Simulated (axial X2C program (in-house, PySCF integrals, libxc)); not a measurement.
# Ω levels of MdCN from open-shell CI on f13 s1

Computed with an axial X2C code built on PySCF integrals: two-component X2C with atomic mean-field Coulomb and Gaunt terms, basis Md dyall-v3z, C dyall-v3z, N dyall-av3z (cores contracted in-house). Orbitals come from Hartree–Fock averaged over the configuration Md f13 s1; CI then distributes these electrons over the f, s shells of Md.

Md–C–N held linear, bonds 2.514 and 1.160 Å (the second held) (near the minimum of the configuration average).

Lowest levels of this model:

```json
{"Ω": "0", "energy (cm⁻¹)": "0", "g∥": "0.00", "μ (D)": "-7.97", "configuration": "100% f13 s1"}
{"Ω": "1", "energy (cm⁻¹)": "85", "g∥": "2.98", "μ (D)": "-7.97", "configuration": "100% f13 s1"}
{"Ω": "2", "energy (cm⁻¹)": "457", "g∥": "5.38", "μ (D)": "-7.94", "configuration": "100% f13 s1"}
{"Ω": "0", "energy (cm⁻¹)": "490", "g∥": "0.00", "μ (D)": "-7.98", "configuration": "100% f13 s1"}
{"Ω": "1", "energy (cm⁻¹)": "765", "g∥": "1.66", "μ (D)": "-7.94", "configuration": "100% f13 s1"}
{"Ω": "3", "energy (cm⁻¹)": "956", "g∥": "7.70", "μ (D)": "-7.93", "configuration": "100% f13 s1"}
{"Ω": "2", "energy (cm⁻¹)": "1224", "g∥": "3.82", "μ (D)": "-7.93", "configuration": "100% f13 s1"}
{"Ω": "4", "energy (cm⁻¹)": "1632", "g∥": "9.99", "μ (D)": "-7.93", "configuration": "100% f13 s1"}
{"Ω": "3", "energy (cm⁻¹)": "1984", "g∥": "6.05", "μ (D)": "-7.93", "configuration": "100% f13 s1"}
{"Ω": "0", "energy (cm⁻¹)": "15936", "g∥": "0.00", "μ (D)": "-7.94", "configuration": "100% f13 s1"}
{"Ω": "1", "energy (cm⁻¹)": "16120", "g∥": "2.59", "μ (D)": "-7.94", "configuration": "100% f13 s1"}
{"Ω": "0", "energy (cm⁻¹)": "16279", "g∥": "0.00", "μ (D)": "-7.95", "configuration": "100% f13 s1"}
{"Ω": "1", "energy (cm⁻¹)": "16678", "g∥": "0.77", "μ (D)": "-7.93", "configuration": "100% f13 s1"}
{"Ω": "2", "energy (cm⁻¹)": "16722", "g∥": "4.47", "μ (D)": "-7.93", "configuration": "100% f13 s1"}
{"Ω": "2", "energy (cm⁻¹)": "17408", "g∥": "2.33", "μ (D)": "-7.93", "configuration": "100% f13 s1"}
{"Ω": "3", "energy (cm⁻¹)": "17616", "g∥": "6.24", "μ (D)": "-7.92", "configuration": "100% f13 s1"}
```

g∥ is the magnitude of 2⟨Lz + ge Sz⟩ for the +Ω component. μ is positive if the N end is positive.

This point took 5.8 s on 1 thread of AMD EPYC 7R43 64-Core Processor (Zen 3), on a shared host.

Dynamic correlation is missing, so gaps between terms are too wide and other configurations may lie lower; the lowest level listed is that of this model, not necessarily the ground state. At most 4 roots were kept for each Ω > 0 (twice that for Ω = 0) within 2.2 eV of the lowest, so higher up levels can be missing between those listed; levels with Ω > 0 are doubly degenerate and listed once, Ω = 0 levels singly. The molecule was held linear; bending was not examined.
